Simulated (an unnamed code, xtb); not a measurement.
One start relaxed at several levels (xtb for GFN2-xTB, else the unnamed code in def2-TZVP; the unnamed code runs restricted): C2H8OSi, drawn as OCC[SiH3].

```xyz
12

C     -0.8080     0.8216    -0.5212
C     -0.1546    -0.5613    -0.4958
Si     0.6970    -0.8966     1.1421
O      0.1572     1.8348    -0.4252
H     -1.3929     0.9384    -1.4616
H     -1.5191     0.9173     0.3270
H     -0.9338    -1.3374    -0.6481
H      0.5896    -0.6450    -1.3159
H      1.7620     0.0946     1.3560
H     -0.2851    -0.8063     2.2326
H      1.2822    -2.2451     1.1197
H      0.6055     1.8850    -1.3097
```
Charge 0, spin multiplicity 1.

Bonds are judged by distance (1.2 times the sum of covalent radii, 1.32 for bridging hydrogen, 1.5 where pieces are held stiffly; atoms across a flat four-ring of two O, N, S or halogen bridges, and doubly bridged s-block atoms, are not joined).

```json
[
 {"level": "GFN2-xTB", "first stationary point": "minimum", "lowering from it (kcal/mol)": "0.0", "final structure": "same bonds", "point group": "C1", "C–C bonds (Å)": "1.522", "C–O bonds (Å)": "1.411", "C–Si bonds (Å)": "1.908", "lowest mode (cm⁻¹)": "64", "rough cost (core-s, shared machine)": "-"},
 {"level": "PBE", "first stationary point": "minimum", "lowering from it (kcal/mol)": "0.0", "final structure": "same bonds", "point group": "C1", "C–C bonds (Å)": "1.530", "C–O bonds (Å)": "1.432", "C–Si bonds (Å)": "1.898", "lowest mode (cm⁻¹)": "91", "rough cost (core-s, shared machine)": "300"},
 {"level": "PBE0", "first stationary point": "minimum", "lowering from it (kcal/mol)": "0.0", "final structure": "same bonds", "point group": "C1", "C–C bonds (Å)": "1.521", "C–O bonds (Å)": "1.414", "C–Si bonds (Å)": "1.885", "lowest mode (cm⁻¹)": "94", "rough cost (core-s, shared machine)": "500"}
]
```

GFN2-xTB: Another start of this set ends 35.5 kcal/mol lower at this level (CC[SiH2]O; C1).
PBE: Another start of this set ends 52.4 kcal/mol lower at this level (C[SiH](C)O; Cs).
PBE0: Another start of this set ends 53.6 kcal/mol lower at this level (C[SiH](C)O; Cs).
